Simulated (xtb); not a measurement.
xtb input (GFN2-xTB):

```bash
xtb mol.xyz --gfn 2 --sp --chrg -1 --uhf 2
```
mol.xyz:
```
2

Sn    -0.00000000    -0.00000000    -1.41351307
I      0.00000000     0.00000000     1.33350289
```

End of the output:

```
         :::::::::::::::::::::::::::::::::::::::::::::::::::::
         ::                     SUMMARY                     ::
         :::::::::::::::::::::::::::::::::::::::::::::::::::::
         :: total energy              -6.108926486001 Eh    ::
         :: gradient norm              0.048149794543 Eh/a0 ::
         :: HOMO-LUMO gap              3.166902325855 eV    ::
         ::.................................................::
         :: SCC energy                -6.111786653351 Eh    ::
         :: -> isotropic ES            0.136628961364 Eh    ::
         :: -> anisotropic ES         -0.005793022232 Eh    ::
         :: -> anisotropic XC         -0.003694351796 Eh    ::
         :: -> dispersion             -0.001390859141 Eh    ::
         :: repulsion energy           0.002860167350 Eh    ::
         :: add. restraining           0.000000000000 Eh    ::
         :: total charge              -1.000000000000 e     ::
         :::::::::::::::::::::::::::::::::::::::::::::::::::::

           -------------------------------------------------
          |                Property Printout                |
           -------------------------------------------------

    * Orbital Energies and Occupations

         #    Occupation            Energy/Eh            Energy/eV
      -------------------------------------------------------------
         1        2.0000           -0.4753913             -12.9361
         2        2.0000           -0.4040876             -10.9958
         3        2.0000           -0.1802366              -4.9045
Note: The following floating-point exceptions are signalling: IEEE_UNDERFLOW_FLAG IEEE_DENORMAL
normal termination of xtb
         4        2.0000           -0.1710420              -4.6543
         5        2.0000           -0.1710420              -4.6543
         6        1.0000           -0.0211863              -0.5765
         7        1.0000           -0.0211863              -0.5765 (HOMO)
         8                          0.0951952               2.5904 (LUMO)
         9                          0.2328289               6.3356
        10                          0.2328289               6.3356
        11                          0.2869937               7.8095
        12                          0.2869937               7.8095
        13                          0.3306521               8.9975
        14                          0.3306521               8.9975
        15                          0.4099303              11.1548
        16                          0.4368992              11.8886
        17                          0.4368992              11.8886
        18                          0.8902567              24.2251
      -------------------------------------------------------------
                  HL-Gap            0.1163815 Eh            3.1669 eV
             Fermi-level           -0.0295548 Eh           -0.8042 eV

     #   Z          covCN         q      C6AA      α(0)
     1  50 Sn       0.867    -0.346   560.707    51.990
     2  53 I        0.867    -0.654   423.605    35.530

 Mol. C6AA /au·bohr⁶  :       1939.301554
 Mol. C8AA /au·bohr⁸  :     211819.267847
 Mol. α(0) /au        :         87.519649

Wiberg/Mayer (AO) data.
largest (>0.10) Wiberg bond orders for each atom

 ---------------------------------------------------------------------------
     #   Z sym  total        # sym  WBO       # sym  WBO       # sym  WBO
 ---------------------------------------------------------------------------
     1  50 Sn   0.684 --     2 I    0.684
     2  53 I    0.684 --     1 Sn   0.684
 ---------------------------------------------------------------------------

Topologies differ in total number of bonds
Writing topology from bond orders to xtbtopo.mol

molecular dipole:
                 x           y           z       tot (Debye)
 q only:        0.000       0.000      -0.722
   full:        0.000       0.000      -0.717       1.822
molecular quadrupole (traceless):
                xx          xy          yy          xz          yz          zz
 q only:        3.311       0.000       3.311       0.000       0.000      -6.622
  q+dip:        6.711       0.000       6.711      -0.000       0.000     -13.421
   full:        4.658      -0.000       4.658       0.000       0.000      -9.317

           -------------------------------------------------
          | TOTAL ENERGY               -6.108926486001 Eh   |
          | GRADIENT NORM               0.048149794543 Eh/α |
          | HOMO-LUMO GAP               3.166902325855 eV   |
           -------------------------------------------------

------------------------------------------------------------------------
------------------------------------------------------------------------
 total:
 SCF:
```
